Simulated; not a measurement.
A set of 12 reactions (redistribution), with CCSD(T)/CBS values in kJ/mol:

```tsv
reaction	ΔE
`N[SiH2]OCF` + `ClB[CH2][SnH3]` → `FCO[SiH2]BCl` + `N[CH2][SnH3]`	223.2
`CB(O)[SiH2]O` + `C=C[SiH2][AlH2]` → `CB(O)[SiH2][AlH2]` + `C=C[SiH2]O`	-13.8
`[SiH3][N]([SiH3])[Sn][Cl]` + `[Cl][Al]([Cl])[Br]` → `[Cl][Sn][Br]` + `[SiH3][N]([SiH3])[Al]([Cl])[Cl]`	-24.5
`C=[CH][Ge]([Cl])([Cl])[Cl]` + `C#[C][GaH2]` → `C#[C][Ge]([Cl])([Cl])[Cl]` + `C=[CH][GaH2]`	39.7
`N[SiH2]CS` + `[F][Al]([F])[I]` → `SC[SiH2]I` + `[NH2][Al]([F])[F]`	7.4
`N[SiH2]OCF` + `C=N[CH](F)[GeH3]` → `C=NC(F)[SiH2]N` + `FC[O][GeH3]`	50.4
`C[B](C)[InH2]` + `C=C([SiH3])[SiH2]C` → `C[SiH2]B(C)C` + `C=[C]([SiH3])[InH2]`	20.2
`CC(C)O[Si]O` + `CC(C)[O][Ge][Cl]` → `O[Si]Cl` + `CC(C)[O][Ge][O]C(C)C`	35.7
`N[SiH2]OCF` + `[SiH3][SiH2][CH2][GaH2]` → `N[SiH2][CH2][GaH2]` + `FCO[SiH2][SiH3]`	26.6
`C[B](C)[InH2]` + `[SiH3]CC(Cl)Cl` → `CB(C)C[SiH3]` + `Cl[CH](Cl)[InH2]`	-54.9
`O[SiH2]C[SiH2]O` + `CN[SiH2][AlH2]` → `O[SiH2]N[SiH2][AlH2]` + `CC[SiH2]O`	-88.0
`[OH][Ge]([OH])([F])[SiH3]` + `[F][GaH][O][SiH3]` → `[OH][Ge]([F])([F])[SiH3]` + `[OH][GaH][O][SiH3]`	-3.8
```

Computed with an electronic-structure code on PBE0-D4/def2-TZVP structures; ΔE is electronic, products minus reactants. CCSD(T)/CBS adds triple-zeta CCSD(T) − MP2 to the extrapolated MP2 energy (def2 sets, frozen cores). This one scheme is used for every species. Functionals use def2-TZVPP. B3LYP here is the variant with VWN-RPA as its local correlation; programs differ in this. Elements past krypton have def2 core potentials. For Br, Ga, Ge, I, In, Sn outer-core shells are correlated without core-valence functions, which leaves a few kJ/mol of doubt a bond. Scalar relativity is left out up to krypton. Each species was taken in one conformer, which may not be the lowest.

(1) Give the mean, mean absolute and largest difference (level minus CCSD(T)/CBS, kJ/mol) for: r2SCAN-D4, PBE0-D4, B3LYP-D4, ωB97X-V, ωB97M-V, PBE, B3LYP, HF/def2-TZVPP, MP2/def2-TZVPP, SCS-MP2/def2-TZVPP, CCSD/def2-TZVPP, HF/def2-QZVPP, HF/CBS(def2), MP2/CBS(def2). (Best estimate.)

The largest T1 diagnostic in the set is 0.015, for `[SiH3][N]([SiH3])[Sn][Cl]` (customary mark 0.02).

CCSD(T)/CBS is a level of theory with its own doubt, and the functionals carry their triple-zeta basis error, so these figures describe this set and don't rank the functionals.

Answers

(1) The program gave:
| level | mean | mean absolute | largest |
| --- | --- | --- | --- |
| r2SCAN-D4 | -0.8 | 2.8 | -9.7 |
| PBE0-D4 | -0.5 | 3.9 | -9.8 |
| B3LYP-D4 | -0.8 | 3.6 | -13.0 |
| ωB97X-V | -1.0 | 3.6 | -9.9 |
| ωB97M-V | 0.0 | 2.3 | -8.3 |
| PBE | -1.9 | 4.7 | -18.4 |
| B3LYP | -1.2 | 3.9 | -17.0 |
| HF/def2-TZVPP | -0.2 | 5.0 | -19.4 |
| MP2/def2-TZVPP | 1.0 | 2.9 | 12.0 |
| SCS-MP2/def2-TZVPP | 0.0 | 2.0 | -4.6 |
| CCSD/def2-TZVPP | 0.0 | 1.7 | 4.7 |
| HF/def2-QZVPP | -0.1 | 5.1 | -20.0 |
| HF/CBS(def2) | -0.1 | 5.1 | -20.0 |
| MP2/CBS(def2) | 1.2 | 2.8 | 15.2 |

Wall times of runs on species here (3 to 23 atoms): PBE0-D4/def2-TZVPP single point (45 runs), 0.8 to 12 s each on 2 to 4 threads, plus one NVIDIA H100 GPU for 4 of the runs; B3LYP-D4/def2-TZVPP single point (45 runs), 1.1 to 15 s each on 2 to 4 threads, plus one NVIDIA H100 GPU for 4 of the runs; B97M-V/def2-TZVPP single point (33 runs), 2.4 to 21 s each on 2 to 4 threads, plus one NVIDIA H100 GPU for one of the runs; MP2/def2-QZVPP single point (44 runs), 3.4 to 54 s each on 2 to 4 threads, plus one NVIDIA H100 GPU for 5 of the runs; CCSD(T)/def2-QZVPP single point, 39 s on 2 threads; PBE0-D4/def2-TZVP vibrational analysis (32 runs), 18 s to 5.7 min each on 2 to 4 threads, plus one NVIDIA H100 GPU for 2 of the runs. They ran on various AMD EPYC, Arm Neoverse and Intel Xeon processors (where recorded). Some hosts and some GPUs were shared with other jobs. The program was a development build.
